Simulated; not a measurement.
input.yaml

```yaml
crystal:
  periodic: [false, false, false]
  atoms:
    - { symbol: Al, position_ang: [-0.0545, -0.6102, -0.0252] }
    - { symbol: C, position_ang: [0.3328, 1.6456, 0.1111] }
    - { symbol: "N", position_ang: [-1.1476, -0.9312, 1.3316] }
    - { symbol: "N", position_ang: [-0.1241, -1.0816, -1.7311] }
    - { symbol: H, position_ang: [1.2556, 0.6333, 0.3548] }
    - { symbol: Cl, position_ang: [2.4328, -0.6223, 0.7337] }
    - { symbol: H, position_ang: [-0.6356, 1.4418, -0.3625] }
    - { symbol: H, position_ang: [0.8794, 2.3263, -0.5316] }
    - { symbol: H, position_ang: [0.1525, 2.1157, 1.0712] }
    - { symbol: H, position_ang: [-2.046, -1.3902, 1.2909] }
    - { symbol: H, position_ang: [-0.8541, -0.8839, 2.2978] }
    - { symbol: H, position_ang: [-0.891, -1.5133, -2.2252] }
    - { symbol: H, position_ang: [0.6998, -1.1302, -2.3154] }
basis:
  gaussian: { orbitals: def2-SVP }
hamiltonian:
  xc: b3lyp
  dispersion: d4
relax:
  f_tol: 0.15
  max_steps: 25
  restrain:
    - { distance: [0, 5], at: 2.23, k: 30.0 }
    - { distance: [4, 1], at: 1.07, k: 30.0 }
    - { distance: [0, 1], at: 3.27, k: 30.0 }
    - { distance: [4, 5], at: 2.63, k: 30.0 }
```

Launched with:

```bash
$ dft run input.yaml --threads 2 --pin off --max-ram 3072MiB --backend cpu --events-out ev --progress --plain --runs-dir out
```

Hardware: 2 threads of AMD EPYC 9R14 (Zen 4), on a shared host.

Roughly how long does this run take, and how much memory?

34 s, with a peak of 0.3 GiB, for 14 ionic steps.
